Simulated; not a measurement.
Ionisation ladder of californium, from Cf44+ to Cf65+. Each ion is in the ground configuration listed by NIST, and IE = E(next ion) - E(this ion). Method: scalar-relativistic Kohn-Sham, PBEsol, spin-polarised, spherical densities, finite nucleus; open shells are filled with parallel spins first (spin-orbit coupling, left out, can overturn this in heavy ions); Fermi nuclear charge, rms radius 5.84 fm (estimated from 0.836 A^(1/3) + 0.57 fm); computed with a radial shooting solver on a logarithmic mesh with Libxc functionals.

species,configuration,E (hartree),"IE, Delta-SCF (eV)",-e(HOMO) (eV),HOMO,"IE, NIST (eV)",kind,error (eV)
Cf44+,[Kr] 4d10 4f8,-31745.2646,2194.5,2157.2,4f down,2130,theory,+64.5
Cf45+,[Kr] 4d10 4f7,-31664.6195,2290.1,2251.8,4f up,2220,theory,+70.1
Cf46+,[Kr] 4d10 4f6,-31580.4588,2369.2,2330.4,4f up,2320,theory,+49.2
Cf47+,[Kr] 4d10 4f5,-31493.3934,2449.1,2410.0,4f up,2410,theory,+39.1
Cf48+,[Kr] 4d10 4f4,-31403.3895,2530.0,2490.4,4f up,2490,theory,+40.0
Cf49+,[Kr] 4d10 4f3,-31310.4141,2611.7,2571.8,4f up,2580,theory,+31.7
Cf50+,[Kr] 4d10 4f2,-31214.4347,2694.3,2654.0,4f up,2670,theory,+24.3
Cf51+,[Kr] 4d10 4f1,-31115.4201,2777.7,2737.0,4f up,2750,theory,+27.7
Cf52+,[Kr] 4d10,-31013.3399,3220.4,3184.4,4d,3186,theory,+34.4
Cf53+,[Kr] 4d9,-30894.9928,3298.0,3261.8,4d down,3261,theory,+37.0
Cf54+,[Kr] 4d8,-30773.7944,3375.9,3339.6,4d down,3340,theory,+35.9
Cf55+,[Kr] 4d7,-30649.7322,3454.1,3417.7,4d down,3424,theory,+30.1
Cf56+,[Kr] 4d6,-30522.7959,3532.5,3496.0,4d down,3503,theory,+29.5
Cf57+,[Kr] 4d5,-30392.9795,3631.3,3593.8,4d up,3581,theory,+50.3
Cf58+,[Kr] 4d4,-30259.5306,3712.1,3674.4,4d up,3747,theory,-34.9
Cf59+,[Kr] 4d3,-30123.1126,3793.2,3755.3,4d up,3828,theory,-34.8
Cf60+,[Kr] 4d2,-29983.7134,3874.6,3836.6,4d up,3915,theory,-40.4
Cf61+,[Kr] 4d1,-29841.3231,3956.2,3918.1,4d up,3998,theory,-41.8
Cf62+,[Kr],-29695.9358,4443.4,4407.0,4p,4329,theory,+114.4
Cf63+,[Ar] 3d10 4s2 4p5,-29532.6435,4523.2,4487.2,4p down,4407,theory,+116.2
Cf64+,[Ar] 3d10 4s2 4p4,-29366.4188,4601.7,4566.4,4p down,4494,theory,+107.7
Cf65+,[Ar] 3d10 4s2 4p3,-29197.3076,4703.6,4666.3,4p up,4570,theory,+133.6

Reference values: NIST Atomic Spectra Database (exp. = measured, semi-emp. = semi-empirical, theory = theoretical value adopted there). The ionisation energy per charge of the ion left behind rises most, in proportion, at Cf52+ ([Kr] 4d10), from 53.418 to 60.762 eV. Open shells are spherical and high-spin; term and fine-structure splittings are not resolved. Spin-orbit splitting is averaged out at the scalar-relativistic level.

Cost: 23 timed runs behind this needed 0.16 to 0.2 s of wall time each (median 0.18 s), on one thread (processor not recorded).
